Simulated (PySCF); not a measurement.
## NMR data sheet: C$_{6}$H$_{12}$N$_{2}$

- Formula: C6H12N2
- SMILES: CC/C=N/NC1CC1
- Point group of the computed structure: C1
- Degrees of unsaturation: 2
- Carbon signals: 5
- Proton signals: 7

Atoms are numbered as in `[CH3:1][CH2:2]/[CH:3]=[N:4]/[NH:5][CH:6]1[CH2:7][CH2:8]1`; H(Xn) means a hydrogen on atom n. Ha(C7), Ha(C8) are cis to N5 on the ring; Hb(C7), Hb(C8) are trans to N5 on the ring.

[PySCF 2.14.0 with density-fitted response routines: geometry from GFN2-xTB; PBE0/pcSseg-1 with gauge-including orbitals; one conformer; one averaged value for each set of equivalent atoms; no solvent; no relativistic terms]

Referencing at the same level of theory: TMS for $^{1}$H (σ = 31.72 ppm), $^{13}$C (σ = 186.93 ppm); $^{15}$N (σ = 267.73 ppm) vs NH3.

| carbon | δC, type | δH (multiplicity) | HMBC from (2–3 bonds) | span of the C tensor (ppm) |
| --- | --- | --- | --- | --- |
| C1 | 11.3, CH3 | 1.14 (t) | H(C3), H(C2) | 8 |
| C2 | 31.3, CH2 | 2.32 (m) | H(C3), H(C1) | 32 |
| C3 | 133.8, CH | 7.25 (t) | H(C2), H(C1) | 163 |
| C6 | 27.7, CH | 2.18 (m) | Hb(C7)/Hb(C8), Ha(C7)/Ha(C8) | 86 |
| C7/C8 | 7.9, CH2 | Hb(C7) 0.58 (m); Ha(C7) 0.50 (m) | H(C6), Hb(C7)/Hb(C8), Ha(C7)/Ha(C8) | 65 |

Other nuclei:
```
atoms   nucleus                              environment  δ (ppm)  σ (ppm)
H(N5)   $^{1}$H  hydrogen on a nitrogen bonded to O or N     5.50    26.22
   N4  $^{15}$N                           imine nitrogen    372.1   -104.4
   N5  $^{15}$N                nitrogen bonded to O or N    145.2    122.5
```

1. Carbon types of the structure: 2 × CH, 3 × CH2, 1 × CH3, leaving 1 H on heteroatoms.
2. δC 133.8: C=N carbon.
3. δC 31.3: sp3 CH2; saturated and bonded to C and H only.
4. δC 27.7, 7.9: three-membered-ring carbon.
5. δC 11.3: methyl carbon; aliphatic region, no heteroatom directly attached.
6. δH 2.18, 0.58, 0.50: hydrogen on a three-membered-ring carbon.

OH and NH positions are those of a molecule without intermolecular hydrogen bonds; in solution they move with solvent, concentration and temperature, and exchange usually removes their couplings. Shifts are as computed. Against solution values, carbons near 30 ppm lie about +3 ppm off and those near 130 ppm about +5 ppm. Of 1211 compounds with measured shifts, 218 miss one by over three times the rms of a fit or turn the order of signals round; such compounds aren't used in these exercises. Experimental scales use liquid or dissolved standards, which lie at an offset from isolated NH3 (liquid NH3: subtract about 20 ppm). Unscaled 15N shifts of sp2 nitrogen come out 20 to 40 ppm too high even then. Multiplicities follow the n + 1 count of equivalent neighbours, as no J values were calculated; m marks all less simple cases, F and P coupling included.

Time and hardware: the PBE0/pcSseg-1 NMR shielding run behind this (20 atoms in its input) took 92 s of wall time on one thread (processor not recorded).
